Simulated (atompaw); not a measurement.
# Pseudopotential generation for P (Z = 15): PAW (atompaw), LDA (PW92), non-relativistic.

| Quantity | Value |
| --- | --- |
| Element | P |
| Generator | atompaw 4.2.0.5 |
| Type | PAW |
| Functional | LDA (PW92) |
| Relativity | non-relativistic |
| Frozen core | [Ne] |
| Valence charge | 5 |
| Reference configuration | 3s2 3p3 |
| Partial waves | 3s (bound): rc 1.75 bohr; 3s channel at -0.65 Ry: rc 1.75 bohr; 3p (bound): rc 1.75 bohr; 3p channel at 1.06 Ry: rc 1.75 bohr; 3d channel at 0.5 Ry: rc 1.30 bohr |
| Local potential | ultrasoft scheme with l = 3 at 0 Ry, radius 1.40 bohr |
| Core correction | smooth core density matched at 1.50 bohr |
| Augmentation charge | besselshape compensation charge, radius 1.75 bohr; PAW radius 1.75 bohr; waves and projectors: custom rrkj gramschmidtortho |

What the tests gave:

| Property | Result |
| --- | --- |
| Cutoffs needed | 12 Ry and 21 Ry (the cutoffs (Ry, on a coarse ladder) from which the occupation-weighted sum of valence levels, in a spherical-Bessel basis at the reference potential, stays within 10 and 1 mRy of its value at 400 Ry) |
| Ghost test | no extra level below or beside the all-electron valence levels (s, p, d, f tested) (spherical-Bessel basis up to 400 Ry, 20 bohr box) |
| Lowest eigenvalue of the overlap operator | 0.41 (s channel) |
| Overlap eigenvalues printed by atompaw (projector basis) | 0.333, 0.382, 1.31, 4.91, 24.1 |
| Share of each valence orbital outside the PAW sphere | 3s 52 %, 3p 69 % |

Generation and tests took about 0.36 s on one core of a shared server CPU.
